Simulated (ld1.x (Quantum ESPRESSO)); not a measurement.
# uranium: RRKJ pseudisation with PW91, non-relativistic reference atom.

Input for ld1.x (Quantum ESPRESSO) 7.5:

```
&input
   title='U', zed=92., rel=0, dft='PW91', iswitch=3,
   config='[Rn] 5f4 6d0 7s2 7p0',
   nld=4, rlderiv=3.30, eminld=-4.0, emaxld=5.0, deld=0.02
 /
 &inputp
   pseudotype=2, tm=.false., lloc=0,
   nlcc=.true.,
   file_pseudopw='U.UPF', file_wfcaegen='ae.wfc', file_wfcncgen='nc.wfc', file_beta='beta', file_chi='chi'
 /
4
6P  2  1   6.00   0.00  1.90  1.90  0.0
6D  3  2   0.00   0.00  3.05  3.05  0.0
5F  4  3   4.00   0.00  0.95  0.95  0.0
6S  1  0   2.00   0.00  2.55  2.55  0.0
 &test
   configts(1)='5f4 6s2 6p6 6d0 7s2 7p0'
 /
```

Command:

```bash
ld1.x < U.in > U.out
```

Resulting log (shortened: banner, matrices, multipoles, cross overlaps and the repeated all-electron block are left out):

```
[... start of the log left out ...]
     s(3D/3D) =  1.000000  <r> =   0.1408  <r2> =    0.0231  r(max) =   0.1169
     s(5S/5S) =  1.000000  <r> =   0.7573  <r2> =    0.6400  r(max) =   0.7158
     s(5P/5P) =  1.000000  <r> =   0.7904  <r2> =    0.7003  r(max) =   0.7432
     s(4D/4D) =  1.000000  <r> =   0.3615  <r2> =    0.1500  r(max) =   0.3339
     s(6S/6S) =  1.000000  <r> =   1.7157  <r2> =    3.2886  r(max) =   1.5538
     s(5D/5D) =  1.000000  <r> =   0.8828  <r2> =    0.8843  r(max) =   0.8011
     s(4F/4F) =  1.000000  <r> =   0.3487  <r2> =    0.1419  r(max) =   0.2839
     s(6P/6P) =  1.000000  <r> =   1.9460  <r2> =    4.2658  r(max) =   1.7172
     s(5F/5F) =  1.000000  <r> =   1.3775  <r2> =    2.3565  r(max) =   1.0032
     s(6D/6D) =  1.000000  <r> =   3.2665  <r2> =   12.8435  r(max) =   2.3767
     s(7S/7S) =  1.000000  <r> =   4.9144  <r2> =   27.2417  r(max) =   4.2768
     s(7P/7P) =  1.000000  <r> =   6.4195  <r2> =   46.8803  r(max) =   5.3560

     ------------------------ End of All-electron run ------------------------

     --------------------- Generating NC pseudopotential ---------------------

      Generating local pot.: lloc=0, matching radius rcloc =   2.5500

      Computing core charge for nlcc:

       r > 1.18 : true rho core
       r < 1.18 : rho core = a sin(br)/r    a=  19.32  b=   2.29

      Integrated core pseudo-charge :  14.66

      Wfc   6P  rcut= 1.922  Estimated cut-off energy=       47.72 Ry
     l=   1 Node at 0.58608610
      This function has    1 nodes for 0 < r <    1.922

 %%%%%%%%%%%%%%%%%%%%%%%%%%%%%%%%%%%%%%%%%%%%%%%%%%%%%%%%%%%%%%%%%%%%%%%%%%%%%%
     Error in routine compute_phi (1):
     phi has nodes before r_c
 %%%%%%%%%%%%%%%%%%%%%%%%%%%%%%%%%%%%%%%%%%%%%%%%%%%%%%%%%%%%%%%%%%%%%%%%%%%%%%

     stopping ...
```

The run stopped because the RRKJ expansion in Bessel functions gave a pseudo-wave with a node inside its radius.

The run took about 0.18 s on one core of a shared server CPU.
